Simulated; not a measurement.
Reactions of `N[SiH]1OCO1`.

Computed with an electronic-structure code on PBE0-D4/def2-TZVP structures; ΔE is electronic, products minus reactants. CCSD(T)/CBS is the MP2 limit (def2-TZVPP, def2-QZVPP) plus CCSD(T) − MP2 in def2-TZVPP, frozen cores. This one scheme is used for every species, atoms too. DFT in def2-TZVPP. No spin–orbit coupling; open shells (•) take unrestricted orbitals. Spin–orbit coupling would lower the free atoms: a little for C, O, Si. Each species was taken in one conformer, which may not be the lowest.

```tsv
reaction	ωB97M-V (kcal/mol)	PBE0-D4 (kcal/mol)
`N[SiH]1OCO1` → `O=CN[SiH2]O`	4.9	4.4
`N[SiH]1OCO1` + H₂O → `O[SiH]1OCO1` + NH₃	-10.0	-9.2
`N[SiH]1OCO1` + `CB(C)O` → `O[SiH]1OCO1` + `CB(C)N`	-7.3	-7.2
`N[SiH]1OCO1` → `NC1O[SiH2]O1`	26.4	25.4
`N[SiH]1OCO1` → C• + 5 H• + N• + 2 O• + Si•	943.5	934.5
`N[SiH]1OCO1` + H₂ → `C1O[SiH2]O1` + NH₃	18.3	17.5
```

**Question.** Give the CCSD(T)/CBS values in the same order. (Best estimate.)

**Answer.** The calculation gave: 5.3, -9.4, -7.6, 27.0, 941.0, 17.9 kcal/mol.

Largest T1 diagnostic: 0.015, for `O=CN[SiH2]O`.

Wall times of runs on species here (2 to 12 atoms): CCSD(T)/def2-QZVPP single point (3 runs), 0.15 to 10 s each on 2 threads; CCSD(T)/def2-TZVPP single point (10 runs), 0.1 s to 3.3 min each on 2 to 4 threads. They ran on various AMD EPYC, Arm Neoverse and Intel Xeon processors (where recorded). Some hosts were shared, and the program was a development build.
